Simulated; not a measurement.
The numbers below are computed, except where a source is named.
The bohrium ion Bh16+, configuration [Rn] 5f5.

Level of theory: scalar-relativistic Kohn-Sham, exchange-only LDA, spin-polarised, spherical densities, point nucleus; open shells are filled with parallel spins first (spin-orbit coupling, left out, can overturn this in heavy ions) (a radial shooting solver on a logarithmic mesh with Libxc functionals).

Energy parts (eV):
total: -1127926.72
kinetic: 1456356.20
electron-nucleus: -2942933.76
Hartree: 374447.65
exchange: -15796.80

Orbitals (lengths in bohr, moments of r in powers of bohr; <r^-3> diverges for s and p1/2):
orbital  occ.  eigenvalue (eV)  <r^-3>
1s up       1        -171022.2       -
1s down     1        -171022.2       -
2s up       1        -34339.38       -
2s down     1        -34339.28       -
2p up       3        -26559.10   93370
2p down     3        -26558.99   93370
3s up       1        -9343.064       -
3s down     1        -9341.618       -
3p up       3        -7256.006   24100
3p down     3        -7254.440   24100
3d up       5        -5890.996    2255
3d down     5        -5889.692    2256
4s up       1        -2848.995       -
4s down     1        -2847.919       -
4p up       3        -2172.458    6870
4p down     3        -2171.441    6870
4d up       5        -1652.448   602.9
4d down     5        -1651.310   603.1
4f up       7        -1152.491   141.4
4f down     7        -1150.950   141.5
5s up       1        -959.6884       -
5s down     1        -955.3967       -
5p up       3        -732.7970    1977
5p down     3        -727.7158    1986
5d up       5        -541.4413   157.3
5d down     5        -536.1088   157.6
5f up       5        -359.4526   29.36
5f down     0        -354.2773   29.27
6s up       1        -395.6139       -
6s down     1        -391.9096       -
6p up       3        -319.1840   582.8
6p down     3        -316.5442   571.4

The highest occupied level is 6p down at -316.54 eV. The configuration is held as typed, so some empty levels lie below it. For comparison, the ionisation energy in NIST's Atomic Spectra Database is 374 eV (theoretical). In exact Kohn-Sham theory the highest level is minus the ionisation energy, but local and semilocal functionals leave it too shallow, through self-interaction and a potential that decays too fast; potentials with the right tail come closer.

The run behind this took 0.38 s of wall time on one thread (processor not recorded).
